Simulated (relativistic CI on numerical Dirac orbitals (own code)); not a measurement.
Md¹⁶⁺: q coefficients and field-shift factors

These numbers are calculated, not measured: Dirac-Coulomb-Breit CI, orbitals from a KLI potential per configuration, derivatives by finite differences, unscaled Slater integrals, QED left out (own radial code, finite nucleus).

CI space (outside the closed core [Xe] 4f14 5d10): 5f⁵6s², 5f³6s²6p7s, 5f³6s²7s², 5f⁵7s². The list is cut by size and lacks configurations that can hold low levels.

With x = (α/α₀)² − 1 an excitation energy changes as ω = ω₀ + qx; K = 2q/ω₀ is the relative enhancement. Terms are leading LS components, so labels can repeat. The field-shift factor is F = δν/δ⟨r²⟩ for the transition from the lowest level.

Lowest level 5f⁵6s² ⁶H°5/2.

```
         Level  ω₀ (cm⁻¹)  q (cm⁻¹)      K  F (GHz/fm²)
 5f⁵6s² ⁶H°7/2    11708.9     15460   2.64         8.85
 5f⁵6s² ⁶F°5/2    18451.6     11170   1.21         7.37
 5f⁵6s² ⁶F°3/2    19673.6     13810    1.4         8.81
 5f⁵6s² ⁶H°9/2    20752.7     23260   2.24         13.6
 5f⁵6s² ⁶F°1/2    21527.7     17230    1.6         10.7
5f⁵6s² ⁶H°11/2    27191.6     24940   1.83         15.1
 5f⁵6s² ⁶F°7/2    28326.0     21860   1.54         13.6
5f⁵6s² ⁴I°15/2    30977.3     13070  0.844         9.63
5f⁵6s² ⁶H°13/2    31571.8     22940   1.45         14.5
 5f⁵6s² ⁶F°9/2    36069.0     25120   1.39           16
 5f⁵6s² ⁶F°5/2    38584.1     26350   1.37         16.9
5f⁵6s² ⁶H°15/2    42071.7     30670   1.46         19.4
5f⁵6s² ⁶F°11/2    42424.8     25680   1.21         16.9
 5f⁵6s² ⁴F°3/2    43241.0     27610   1.28           18
 5f⁵6s² ⁴I°9/2    44157.1     22260   1.01         15.4
5f⁵6s² ⁴L°13/2    45040.2     26350   1.17         17.6
5f⁵6s² ⁴K°11/2    45301.1     26810   1.18         17.8
 5f⁵6s² ⁴P°5/2    45927.3     20120  0.876         14.5
 5f⁵6s² ⁴G°7/2    49649.0     30590   1.23         20.1
5f⁵6s² ⁴M°17/2    50562.6     27620   1.09         18.8
 5f⁵6s² ²P°1/2    50888.5     21880   0.86         15.9
 5f⁵6s² ⁶P°3/2    53133.2     21930  0.825         16.1
 5f⁵6s² ⁴G°9/2    56651.1     29760   1.05         20.4
```

At this charge energies of transitions that change n are usually good to better than 1 %, and those within a shell (Δn = 0) to a few per cent. Terms inside the open d or f shell come out 10 to 20 % too wide with unscaled integrals.
